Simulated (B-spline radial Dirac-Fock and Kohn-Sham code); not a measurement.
## Core and valence levels of Fr²²⁺

System: Fr²²⁺, [Kr] 4d10 4f14 5s2 5p3; nuclear rms radius 5.6951 fm (A = 223).

These are calculated numbers from a radial finite-basis atomic code; the model is Dirac-Fock ΔSCF + Breit + QED. Correlation energy is missing from these numbers. Energies are counted from the vacuum level. Subshells whose hole state is unreliable or did not converge are left out.

All terms are in eV, carry their sign (relaxation lowers the binding energy) and add up to the binding energy; ⟨r⟩ is the mean radius of the orbital in the initial state.

```
subshell  −ε (Koopmans)  relaxation    Gaunt  retardation  self-energy  vacuum polarisation  binding energy  ⟨r⟩ (bohr)
      1s       102377.5      -87.34  -437.12        41.70      -273.17                63.04        101684.6       0.015
      2s        19322.7      -48.02   -51.68         3.92       -43.04                 9.48         19193.4       0.061
   2p1/2        18589.0      -53.65   -87.62         8.73        -2.68                 0.88         18454.7       0.050
   2p3/2        15674.8      -48.37   -57.10        13.14        -3.80                -0.30         15578.4       0.060
      3s         5234.0      -22.94   -10.15         0.77       -10.10                 2.19          5193.8       0.159
   3p1/2         4903.0      -24.70   -17.29         1.47        -0.87                 0.22          4861.8       0.150
   3p3/2         4232.9      -21.69   -10.90         2.64        -0.99                -0.09          4201.9       0.168
   3d3/2         3704.2      -24.95    -7.87         0.78         0.67                -0.10          3672.7       0.145
   3d5/2         3565.6      -24.05    -5.55         0.85         0.31                -0.10          3537.0       0.150
      4s         1690.1       -6.07    -2.48         0.21        -2.64                 0.58          1679.7       0.348
   4p3/2         1368.5       -5.02    -2.46         0.66        -0.21                -0.03          1361.5       0.381
   4d3/2         1129.4       -5.22    -1.45         0.14         0.19                -0.03          1123.1       0.380
   4d5/2         1096.6       -4.86    -0.91         0.16         0.10                -0.03          1091.1       0.390
   4f5/2          784.3       -5.40    -0.14        -0.03         0.16                -0.02           778.8       0.382
   4f7/2          776.2       -5.21     0.10        -0.02         0.13                -0.02           771.2       0.387
      5s          704.2       -0.61    -0.71         0.06        -0.73                 0.16           702.3       0.703
      5p          615.2       -0.49    -0.83         0.16        -0.05                 0.00           614.0       0.778
```

For the deepest level, K (1s), the Breit terms make up -0.389 % of the binding energy, QED -0.207 % and orbital relaxation -0.086 %.

Spin-orbit splittings: 2p 2876.3 eV, 3p 659.9 eV, 3d 135.7 eV, 4d 31.95 eV, 4f 7.66 eV.

Going to the tabulated ground configuration of the next ion removes an electron from O2,3 (5p), computed at 614.0 eV. NIST lists 620 ± 30 eV as the ionisation energy of this species (theoretical), +6.00 eV from the computed value, within the stated uncertainty.
